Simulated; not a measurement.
Values are calculated unless marked as measured or tabulated.
Species: Al. Configuration: [Ne] 3s1 3p1 3d1 (not the ground configuration).

Code: a radial shooting solver on a logarithmic mesh with Libxc functionals. Model: non-relativistic Kohn-Sham, PBE, spin-unpolarised, spherical densities, point nucleus.

Energy parts (eV):
| part | energy |
|---|---|
| total | -6581.672 |
| kinetic | 6571.283 |
| electron-nucleus | -15655.881 |
| Hartree | 2998.839 |
| exchange-correlation | -495.913 |

Orbitals (lengths in bohr, moments of r in powers of bohr; r(90%) holds 90 % of the orbital's charge):
orbital	occ.	eigenvalue (eV)	<r^4>	<1/r>	<r^2>	r(90%)
1s	2	-1513.857	0.0009905	12.58	0.01956	0.215
2s	2	-113.6470	0.4171	2.331	0.4715	0.992
2p	6	-75.6142	0.4854	2.210	0.4611	1.02
3s	1	-11.5003	72.81	0.5639	6.610	3.62
3p	1	-5.8378	195.7	0.4483	10.42	4.61
4s	0	-1.6221	6529	0.1725	65.01	11.2
4p	0	-0.8162	19940	0.1282	114.0	14.7
3d	1	-0.6444	11070	0.1695	74.25	12.8

The highest occupied level is 3d at -0.644 eV. The configuration is held as typed, so some empty levels lie below it. The density falls to 0.001 e/bohr^3 at r = 4.51 bohr.

Run on one thread of a shared host, so times are rough (Intel(R) Xeon(R) Platinum 8259CL CPU @ 2.50GHz): 0.13 s of CPU time, 0.13 s wall, 14 iterations on 2669 mesh points.
